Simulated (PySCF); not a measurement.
Species: Co(CCH)(CO)4, C6HCoO4 (singlet state).
Structure used (PBE0-D3(BJ)/def2-SVP), in Å, numbered top down from 1:
```
atom  x, y, z in Å
Co1    0.0180   -0.0034   -0.5143
C2     0.0237   -0.0195    1.3745
C3     0.0179   -0.0332    2.5928
H4     0.0155   -0.0450    3.6674
C5     0.0113    0.0044   -2.2980
O6     0.0066    0.0077   -3.4343
C7     1.8093    0.0123   -0.3273
O8     2.9301    0.0247   -0.1381
C9    -0.8950    1.5341   -0.3064
O10   -1.4741    2.4913   -0.1073
C11   -0.8856   -1.5477   -0.3238
O12   -1.4622   -2.5085   -0.1342
```

Computed with TDDFT B3LYP/def2-SVPD, vertical, gas phase, core orbitals frozen in the response (PySCF 2.14.0, density-fitted response routines).

Transition dipole moments from the ground state, in atomic units and in the frame of the coordinates above (overall signs are arbitrary), for the states with f of 0.002 or more among the lowest 13:

| state | E (hartree) | μx | μy | μz |
| --- | --- | --- | --- | --- |
| S6 | 0.1573 | 0.007 | -0.002 | 0.579 |
| S10 | 0.1730 | 0.119 | -0.440 | -0.003 |
| S11 | 0.1732 | 0.438 | 0.113 | -0.013 |
| S13 | 0.1790 | 0.030 | -0.006 | 0.518 |

(1) Work out the oscillator strengths.

(2) Which bond between heavy atoms lies closest to the direction of the S6 transition dipole?

(3) What angle do the transition dipoles of S11 and S13 make?

(4) What peak molar absorption coefficient would the strongest computed level give as a lone Gaussian band 0.3 eV wide at half height?

Answers

(1) f = (2/3) ΔE |μ|² with ΔE in hartree (27.2114 eV).

```
state  |μ|² (au)  |μ| (D)      f
   S6      0.336     1.47  0.035
  S10      0.208     1.16  0.024
  S11      0.205     1.15  0.024
  S13      0.269     1.32  0.032
```

(2) C5–O6, Co1–C5, Co1–C2 and C2–C3, at 0° from it; next C7–O8, C9–O10 and C11–O12 at 80°.

(3) |cos θ| = |μa·μb| / (|μa| |μb|) = 0.02, so θ ≈ 89° (taken between 0 and 90°, since the signs are arbitrary).

(4) ε(max) = 2.175×10⁸ f / FWHM, with the width in cm⁻¹. S6: 2.175×10⁸ × 0.0352 / 2420 ≈ 3200 L mol⁻¹ cm⁻¹.

Cost: the TDDFT B3LYP/def2-SVPD run behind this (12 atoms in its input) needed 85 s of wall time on one thread of Intel Xeon 6975P-C, with a peak memory of 1.2 GiB. The host was shared, so the time is rough.
